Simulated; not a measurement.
Compare A (`CC[SiH2]C#N`) with its isomer B (`C=C[SiH]1CN1`).

Computed with an electronic-structure code on PBE0-D4/def2-TZVP structures; ΔE is electronic, products minus reactants. CCSD(T)/CBS adds triple-zeta CCSD(T) − MP2 to the extrapolated MP2 energy (def2 sets, frozen cores). Functionals use def2-TZVPP. Each species was taken in one conformer, which may not be the lowest.

Problem. Which is lower in electronic energy at CCSD(T)/CBS, and by how much? (An estimate is asked.)

Solution. Computed: A, by 35.2 kcal/mol.

Problem. Give E(B) − E(A) in kcal/mol with PBE-D4, B2PLYP, PBE0-D4, CCSD/def2-TZVPP, MP2/def2-TZVPP, HF/def2-TZVPP, ωB97M-V. (Best estimate.)

Solution. The calculation gave: PBE-D4 28.9, B2PLYP 37.0, PBE0-D4 29.7, CCSD/def2-TZVPP 38.3, MP2/def2-TZVPP 38.6, HF/def2-TZVPP 43.6, ωB97M-V 33.8. None reverses the order clearly.

Largest T1 diagnostic: 0.012.

In def2-TZVPP, CCSD(T) changes the Hartree–Fock value by −6.0 kcal/mol (the triples alone add −0.8 kcal/mol) and MP2 changes it by −5.0 kcal/mol.

Wall-clock times of runs on species here (12 atoms): PBE-D4/def2-TZVPP single point (2 runs), 2 to 2.1 s each; PBE0-D4/def2-TZVP vibrational analysis, 2.6 min. They ran on 4 threads of Arm Neoverse V2 or Intel Xeon Platinum 8488C (where recorded). Some hosts were shared, so the times are rough. The program was a development build.
